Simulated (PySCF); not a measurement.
NMR data simulated for an unnamed compound:

¹H NMR (300 MHz, computed): δ 7.04 (dt, J = 5.9, 1.6 Hz, 1H), 7.03 (q, J = 2.3 Hz, 1H), 6.77 (dq, J = 5.9, 2.1 Hz, 1H), 3.86 (br s, 2H), 3.35 (q, J = 1.9 Hz, 2H).

¹³C{¹H} NMR (computed): δ 150.9 (CH), 150.6 (CH), 147.9 (C), 140.2 (CH), 48.0 (CH2).

Gas phase, equivalent nuclei averaged, one conformer, non-relativistic Hamiltonian. Geometry from PBE0-D3(BJ)/def2-SVP; shielding tensors at PBE0/pcSseg-1 (GIAO); couplings computed with B3LYP/pcJ-1 (spin–dipole term only in couplings to heteroatoms); PySCF 2.14.0 with density-fitted response routines.

Chemical shifts δ = σref − σ; ¹H (σ = 31.27 ppm) and ¹³C (σ = 184.41 ppm) vs TMS, all at this level.

Which of these does the molecule contain: a CF3 group, an OH group, a non-aromatic C=C double bond, a Si–H bond, an S-methyl group?

Answers


- A CF3 group: no.
- An OH group: yes (δH 3.86 (br s)).
- A non-aromatic C=C double bond: yes.
- A Si–H bond: no.
- An S-methyl group: no.

The data belong to SMILES C1(B(O)O)=CC=CC1, C₅H₇BO₂; they needn't prove each group on their own.

Carbon signals by region: 4 in the sp2 and nitrile region (100–160 ppm), 1 below 50 ppm.

OH/NH shifts are gas-phase values; hydrogen bonding in solution moves them, usually downfield. A carbon bonded to boron is broadened by the quadrupolar boron nucleus and is often missing from a measured spectrum. Splittings below 1 Hz are ignored in the labels, and close J values are merged. Unscaled 3J(H,H) at this level run about 10 % above measured values. Shifts are as computed. Against solution values, carbons near 30 ppm lie about +2 ppm off and those near 130 ppm about +5 ppm. Of 1211 compounds with measured shifts, 218 miss one by over three times the rms of a fit or turn the order of signals round; such compounds aren't used in these exercises.

Wall-clock times with 15 atoms in the input: PBE0/pcSseg-1 NMR shielding, 40 s; B3LYP/pcJ-1 indirect spin-spin coupling, 2.1 min. They ran on one thread of Arm Neoverse N1. The times give a sense of scale, and aren't a controlled comparison. The hosts were shared with other jobs, which can slow a run.
